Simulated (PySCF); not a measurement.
C2H4F (SMILES C[CH]F), doublet, geometry from GFN2-xTB; WB97X/6-31G, TDA run with PySCF.

Starting point, a job that works:

The PySCF input:
```python
from pyscf import gto, scf, dft, tdscf

mol = gto.M(
    atom='''
C    -1.16553401    0.18073828   -0.27310863
C     0.28464573    0.39919424   -0.16684820
F     1.01770171   -0.57839873    0.40561743
H    -1.59446038    0.89677655   -0.96911708
H    -1.67318377    0.30040910    0.69392193
H    -1.36695734   -0.83331423   -0.61775863
H     0.76061569    1.36212196   -0.11786204
''',
    basis='6-31g',
    spin=1,
    verbose=3,
)

mf = dft.UKS(mol)
mf.xc = 'wb97x'
mf.kernel()
td = mf.TDA()
td.nstates = 5
td.kernel()
td.analyze()
```

It converges to -178.30347 Eh.

Edit:
```diff
 td.nstates = 5
+td.analyze()
 td.kernel()
-td.analyze()
```

Question: What happens when this is run?

Answer: td.analyze() was called ahead of td.kernel(). The run stops with an error: `TypeError: unsupported operand type(s) for *: 'NoneType' and 'float'`.

Edit:
```diff
 mf.xc = 'wb97x'
+mf.max_cycle = 2
 mf.kernel()
```

Question: What happens when this is run?

Answer: The response ran on an unconverged SCF. The run doesn't converge: `WARN: Ground state SCF is not converged`.

Edit:
```diff
 td = mf.TDA()
-td.nstates = 5
+td.nstate = 5
 td.kernel()
```

Question: What does the program do after this edit?

Answer: td.nstate is no attribute, so the default of three states ran. The run ends without an error and gives excitation energies of 6.63, 7.11, 7.67 eV, where the correct input gives 6.63, 7.11, 7.67, 8.31, 8.84 eV.
